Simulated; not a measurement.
Results at the PBE0-D4/def2-TZVP geometry: HOMO–LUMO gap (ωB97M-V/def2-TZVPP) 9.87 eV; size of the dipole moment (ωB97M-V/def2-TZVPP) 2.39 D; LUMO energy (PBE0/def2-TZVPP) -1.03 eV.

Each molecule was computed in one conformer, which needn't be the lowest.

Q: Which molecule gave them?
A. `C[CH2][In]([OH])[SH]`
B. `C[N](C)[In]([SH])[Cl]`
C. `[CH3][In]([SH])[SH]`
D. `[SiH3][O][InH][O][SiH3]`

A: C. The others give `C[CH2][In]([OH])[SH]`: 10.07, 3.35, -0.93; `C[N](C)[In]([SH])[Cl]`: 8.97, 1.78, -1.60; `[SiH3][O][InH][O][SiH3]`: 10.31, 2.66, -1.54.

Wall-clock times of runs on species here: PBE0-D4/def2-TZVP vibrational analysis (2 runs), 2.8 to 8 min each. They ran on 2 to 4 threads of Intel Xeon Platinum 8375C (where recorded), plus one NVIDIA H100 GPU for one of the runs. Some shared hosts and GPUs; development build.
